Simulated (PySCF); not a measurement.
Series B-XY, Y = hydroxy, computed as singlets and as triplets. Isolated molecules, 0 K electronic values unless said otherwise. One relaxed conformer stands for each flexible species; it need not be the lowest. Strings in code marks are SMILES.

Quantity: adiabatic spin-state energy, in kcal/mol. Levels without diffuse functions put anions too high. At the level asked for, the highest occupied orbital lies far above zero in both spin states: the extra electron is held only by the finite basis, so the value depends on the basis and is not a gap between two bound states.

Starting species: `O[BH-]` (charge -1, multiplicity 1). Species formed or compared: `[BH-]O`: multiplicity 3 minus multiplicity 1 (charge -1, multiplicity 3), with this geometry (Å):

```xyz
4

B      0.5760     0.4618     0.0823
O     -0.7419     0.4245     0.0817
H      1.3517    -0.4401    -0.0874
H     -1.1858    -0.4461    -0.0766
```

Task: Give the adiabatic spin-state energy at the level BP86/6-31G* // B3LYP-D3(BJ)/def2-TZVPD (PySCF).

Result: 31.0 kcal/mol.
